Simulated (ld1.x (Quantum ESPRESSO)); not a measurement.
**Logarithmic derivatives: Am (Z = 95), PAW**

americium (Am), PAW, made with ld1.x (Quantum ESPRESSO) 7.5 (PBE, fully relativistic). Core [Xe] 4f14 5d10, reference 5f7 6s2 6p6 6d0 7s2 7p0. Waves: 6s (bound): rcut 1.75, rcutus 2.00 bohr; 7s (bound): rcut 1.75, rcutus 2.00 bohr; 6p (bound): rcut 2.30, rcutus 2.85 bohr; 7p (bound, empty): rcut 2.30, rcutus 2.85 bohr; 6d (bound, empty): rcut 2.80, rcutus 2.95 bohr; 6d channel at 1.4 Ry: rcut 2.80, rcutus 2.95 bohr; 5f (bound): rcut 1.25, rcutus 1.60 bohr; 5f channel at 3.4 Ry: rcut 1.25, rcutus 1.60 bohr. Local part: all-electron potential smoothed inside 1.85 bohr (lloc = -1). Core correction: a·sin(br)/r model core, default radius (ld1.x builds one for every PAW set, though the input has nlcc=.false.). Augmentation charge: BG, radius 1.05 bohr.

Open shells are filled in proportion to 2j + 1 (rel_dist='average').

The phase is arctan(r·u′/u) with u = r·R(r), unwrapped; energies in Ry, scanned from -6 to 5 Ry. A pole is an energy at which the radial function vanishes at the test radius. The pseudo phase is shifted by a multiple of π to meet the all-electron one at the reference energy, and phase errors are pseudo minus all-electron; the curves can meet again beyond the range given. Levels narrower than the energy grid can be missing from the lists of poles.

| channel | radius (bohr) | reference energy (Ry) | poles, all-electron | poles, pseudo | unbroken range about the reference energy with phases within 0.05 rad | phase error 1 Ry above the reference energy (rad) |
| --- | --- | --- | --- | --- | --- | --- |
| s | 3.21 | -0.29 | -3.69, 1.77 | -3.69, 1.71, 3.27 | below 2.5 | -0.002 |
| p1/2 | 3.21 | -0.10 | -2.21, 2.74 | -2.57, -2.22, 2.06 | -2.3 to 0.4 | -0.107 |
| p3/2 | 3.21 | -0.06 | -1.33, 3.62 | -5.22, -1.33, 2.67 | -5.1 to 0.7 | -0.131 |
| d3/2 | 3.21 | -0.11 | 0.66 | 0.66 | the whole range | +0.000 |
| d5/2 | 3.21 | -0.08 | 0.79 | 0.79 | the whole range | +0.000 |
| f5/2 | 3.21 | -0.23 | -0.17, 3.43 | -0.17, 3.43 | the whole range | +0.000 |
| f7/2 | 3.21 | -0.14 | -0.07, 3.48 | -0.07, 3.49 | the whole range | -0.000 |

The ghost test of this file was not conclusive.

Phases in the d3/2 channel:

```tsv
E (Ry)	all-electron	pseudo
-6.00	1.442	1.442
-5.74	1.439	1.439
-5.48	1.435	1.435
-5.22	1.432	1.432
-4.96	1.428	1.428
-4.70	1.424	1.424
-4.44	1.419	1.420
-4.18	1.415	1.415
-3.92	1.409	1.409
-3.66	1.403	1.403
-3.40	1.396	1.396
-3.14	1.388	1.389
-2.88	1.379	1.380
-2.62	1.369	1.369
-2.36	1.357	1.357
-2.10	1.341	1.341
-1.84	1.322	1.322
-1.58	1.297	1.297
-1.32	1.263	1.263
-1.06	1.211	1.211
-0.80	1.122	1.122
-0.54	0.931	0.932
-0.28	0.332	0.332
-0.02	-0.885	-0.885
0.24	-1.347	-1.347
0.50	-1.512	-1.512
0.76	-1.602	-1.602
1.02	-1.665	-1.665
1.28	-1.721	-1.721
1.54	-1.780	-1.780
1.80	-1.851	-1.851
2.06	-1.956	-1.955
2.32	-2.136	-2.134
2.58	-2.521	-2.510
2.84	-3.306	-3.276
3.10	-3.978	-3.953
3.36	-4.277	-4.261
3.62	-4.423	-4.411
3.88	-4.508	-4.497
4.14	-4.563	-4.553
4.40	-4.603	-4.593
4.66	-4.633	-4.624
4.92	-4.658	-4.648
```

Cost: the run behind this took 5.4 s (wall time) on one thread (processor not recorded).
